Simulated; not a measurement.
Reactions of BClFH$_{5}$OSi$_{2}$, SMILES `B[Si](F)(Cl)O[SiH3]`.

Calculated with an electronic-structure code (gas phase, PBE0-D4/def2-TZVP geometries, no zero-point term in ΔE). CCSD(T)/CBS adds triple-zeta CCSD(T) − MP2 to the extrapolated MP2 energy (def2 sets, frozen cores). This one scheme is used for every species. DFT in def2-TZVPP. def2 core potentials past Kr. For Ge, In, Sb, Se outer-core shells are correlated without core-valence functions, which leaves a few kJ/mol of doubt a bond. Scalar relativity is left out up to krypton. Each species was taken in one conformer, which may not be the lowest. Close contacts that the SMILES don't draw, and that count in the energies: H···Al 2.00 Å in `C[SiH]([AlH2])N[SiH3]`.

```tsv
reaction	r2SCAN-D4 (eV)	PBE0-D4 (eV)	ωB97X-V (eV)	PBE-D4 (eV)	CCSD(T)/CBS(def2) (eV)
`B[Si](F)(Cl)O[SiH3]` + `FBF` → `FB(F)[SiH3]` + `B[Si](O)(F)Cl`	1.25	1.17	1.27	1.06	1.34
`B[Si](F)(Cl)O[SiH3]` + `BO` → `BOB` + `F[SiH](Cl)O[SiH3]`	-1.33	-1.27	-1.35	-1.20	-1.38
`B[Si](F)(Cl)O[SiH3]` + `N=CCl` → `[SiH3]/N=C/Cl` + `B[Si](O)(F)Cl`	0.54	0.53	0.59	0.47	0.60
`B[Si](F)(Cl)O[SiH3]` + `C[SiH](N)[AlH2]` → `C[SiH]([AlH2])N[SiH3]` + `B[Si](O)(F)Cl`	0.23	0.19	0.30	0.15	0.30
`B[Si](F)(Cl)O[SiH3]` + `[SiH3][SiH2][SeH]` → `B[Se][SiH2][SiH3]` + `F[SiH](Cl)O[SiH3]`	-1.18	-1.15	-1.11	-1.15	-1.21
`B[Si](F)(Cl)O[SiH3]` + `C=[CH][AlH][F]` → `B[C](=C)[AlH][F]` + `F[SiH](Cl)O[SiH3]`	-0.43	-0.41	-0.41	-0.38	-0.45
`B[Si](F)(Cl)O[SiH3]` + `O[CH2][GeH3]` → `BO[CH2][GeH3]` + `F[SiH](Cl)O[SiH3]`	-1.83	-1.75	-1.79	-1.75	-1.82
`B[Si](F)(Cl)O[SiH3]` + `BNC` → `BN(B)C` + `F[SiH](Cl)O[SiH3]`	-1.21	-1.17	-1.22	-1.12	-1.27
`B[Si](F)(Cl)O[SiH3]` + `[NH2][SbH][OH]` → `[OH][SbH][NH][SiH3]` + `B[Si](O)(F)Cl`	0.43	0.39	0.43	0.35	0.42
`B[Si](F)(Cl)O[SiH3]` + `[OH][In]([SH])[O][SiH3]` → `[SiH3][O][In]([SH])[O][SiH3]` + `B[Si](O)(F)Cl`	0.03	0.03	0.02	0.05	0.02
```

Largest T1 diagnostic: 0.016, for `[OH][In]([SH])[O][SiH3]`.

Wall times of runs on species here (4 to 15 atoms): PBE-D4/def2-TZVPP single point (23 runs), 0.75 to 8.5 s each on 2 to 4 threads, plus one NVIDIA H100 GPU for 2 of the runs; PBE0-D4/def2-TZVP vibrational analysis (17 runs), 13 s to 3 min each on 2 to 4 threads. They ran on various AMD EPYC, Arm Neoverse and Intel Xeon processors (where recorded). Some hosts and some GPUs were shared with other jobs. The program was a development build.
